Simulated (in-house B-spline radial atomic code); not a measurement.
Whole-atom quantities along the 4-electron series, configuration [He] 2s2. Computed with a B-spline radial code for spherical atoms: non-relativistic Hartree-Fock, average of the configuration, point nuclei.

This level leaves out relativity, spin-orbit splitting included, which matters for heavy ions.

```
  ion    Z  E/Z² (Eh)  Σ<r²> (bohr²)  n(0)/Z³ (bohr⁻³)  Lamb diamagnetic shielding (ppm)  repulsion over attraction
 U88+   92     -1.233       0.010976           0.70793                           4054.72                  0.0068005
Np89+   93    -1.2332       0.010738           0.70802                           4099.09                  0.0067277
Pu90+   94          ?              ?                 ?                                 ?                          ?
Am91+   95    -1.2336       0.010283           0.70819                           4187.85                  0.0065867
Cm92+   96          ?              ?                 ?                                 ?                          ?
Bk93+   97    -1.2339      0.0098574           0.70836                            4276.6                  0.0064515
Cf94+   98    -1.2341      0.0096543           0.70844                           4320.97                  0.0063859
Es95+   99          ?              ?                 ?                                 ?                          ?
Fm96+  100    -1.2344      0.0092664           0.70859                           4409.73                  0.0062587
Md97+  101    -1.2345      0.0090811           0.70867                            4454.1                   0.006197
```

(1) Fill in the row of Pu90+.

(2) Fill in the row of Cm92+.

(3) Fill in the row of Es95+.

(4) With what power of Z does the column «Σ<r²> (bohr²)» change over this range?

Answers

(1) E/Z² (Eh): -1.2334; Σ<r²> (bohr²): 0.010507; n(0)/Z³ (bohr⁻³): 0.70811; Lamb diamagnetic shielding (ppm): 4143.47; repulsion over attraction: 0.0066565.

(2) E/Z² (Eh): -1.2337; Σ<r²> (bohr²): 0.010067; n(0)/Z³ (bohr⁻³): 0.70828; Lamb diamagnetic shielding (ppm): 4232.22; repulsion over attraction: 0.0065184.

(3) E/Z² (Eh): -1.2342; Σ<r²> (bohr²): 0.0094573; n(0)/Z³ (bohr⁻³): 0.70851; Lamb diamagnetic shielding (ppm): 4365.35; repulsion over attraction: 0.0063217.

(4) A fit of the logarithm of its size against log Z from Z = 92 to 101 has slope -2.03. Unscreened non-relativistic hydrogenic orbitals would give -2.

Time and hardware: 10 timed runs behind this took 0.01 to 0.05 s of wall time each (median 0.02 s), on one thread (processor not recorded).
